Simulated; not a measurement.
Results of a calculation; reference values are marked as such.
Correlation energies from several functionals, in hartree. Species: Al2+ [Ne] 3s1; Th4+ [Rn]. Code: a radial shooting solver on a logarithmic mesh with Libxc functionals. Model: non-relativistic Kohn-Sham, exchange-only PBE, spin-polarised, spherical densities, point nucleus. Every spin shell is full or empty, so the densities are truly spherical. Functionals are evaluated on that one density, not self-consistently.

functional      Al2+     Th4+
PW92        -0.87668  -9.2438
VWN5        -0.88120  -9.2802
PZ          -0.87354  -9.2553
Wigner      -0.54261  -4.6797
Chachiyo    -0.86094  -9.1487
PBE         -0.39164  -5.4526
PBEsol      -0.46359  -6.0957
P86         -0.44052  -6.1291
AM05        -0.79050  -8.7283
OP (B88)    -0.43125  -4.6802
TPSS        -0.39313  -5.4503
SCAN        -0.38977  -5.4763
r2SCAN      -0.39312  -5.4977
Tao-Mo      -0.35388  -5.3371

Of two timed runs behind this, the shorter took 0.16 s of wall time and the longer 0.42 s, on one thread (processor not recorded).
